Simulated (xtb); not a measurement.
ethane (C2H6), singlet, geometry from GFN2-xTB, atoms displaced at random by about 0.06 Å a coordinate; GFN2-xTB (xtb).

This input is right and runs as meant.

Here is a job for xtb.
```
$ xtb mol.xyz --gfn 2 --chrg 0 --uhf 0 --ohess --json

# file mol.xyz
8

C      0.01090168    -0.05946876     0.78587964
C      0.11364664     0.08757218    -0.72581089
H     -0.01565377     1.00193370     1.13905517
H     -0.96190582    -0.56161020     1.08787000
H      0.89534208    -0.50746558     1.11185694
H     -0.07296851    -1.02732700    -1.12301965
H     -0.87658011     0.55103541    -1.09660060
H      0.87262429     0.46737026    -1.19261263
```

It converges to -7.33637 Eh.

Edit:
```diff
-$ xtb mol.xyz --gfn 2 --chrg 0 --uhf 0 --ohess --json
+$ xtb mol.xyz --gfn 3 --chrg 0 --uhf 0 --ohess --json
```

Question: Predict the outcome of the edited job.

Answer: --gfn 3 names no method. The program accepts it and gives the same energy as the correct input, -7.33637 Eh, so here the slip does no harm.

Edit:
```diff
-$ xtb mol.xyz --gfn 2 --chrg 0 --uhf 0 --ohess --json
+$ xtb mol.xyz --gfn 2 --chrg 0 --uhf 0 --ohess --charge=0 --json
```

Question: What happens when this is run?

Answer: An option is misspelt. The program ignores the option; the run is otherwise unchanged.

Edit:
```diff
-$ xtb mol.xyz --gfn 2 --chrg 0 --uhf 0 --ohess --json
+$ xtb mol.xyz --gfn 2 --chrg 0 --uhf 0 --ohess --alpb chccl3 --json
```

Question: What does the program do after this edit?

Answer: The solvent name is misspelt. The program stops before any SCF cycle: `-1- solv_model_loadInternalParam: solvent: 'chccl3' is not parametrized`.
